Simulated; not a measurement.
The nuclear charge of the fermium ion Fm+ is varied continuously with 99 electrons held in [Rn] 5f12 7s1. Calculated with a radial shooting solver on a logarithmic mesh with Libxc functionals: Dirac Kohn-Sham, PBE, spin-unpolarised, spherical densities, point nucleus; open shells fill j = l - 1/2 first. By the Hellmann-Feynman theorem dE/dZ = E(electron-nucleus)/Z, the electronic potential at the nucleus.

Z      E (hartree)  E(electron-nucleus)/Z (hartree)   HOMO  e(HOMO) (eV)  <r> HOMO (bohr)
99.2   -34188.8035                         -910.536  5f7/2        -1.316            1.270
99.4   -34371.2705                         -914.135  5f7/2        -3.369            1.228
99.6   -34554.4581                         -917.743  5f7/2        -5.642            1.196
99.8   -34738.3685                         -921.363  5f7/2        -8.084            1.170
100    -34923.0041                         -924.995  7s1/2        -9.580            3.496
100.2  -35108.3674                         -928.641  7s1/2       -11.108            3.394
100.4  -35294.4614                         -932.301  7s1/2       -12.696            3.302
100.6  -35481.2888                         -935.976  7s1/2       -14.342            3.217
100.8  -35668.8527                         -939.665  7s1/2       -16.042            3.140
101    -35857.1560                         -943.371  7s1/2       -17.795            3.068

The central difference of E at Z = 100 is -924.997 hartree, to compare with the third column; the second derivative is -18.2 hartree. No converged solution with all levels bound was reached at Z = 99.

Cost: 11 timed runs behind this (1 unconverged or failed) lasted 0.29 to 2.9 s of wall time each (median 0.29 s), on one thread (processor not recorded).
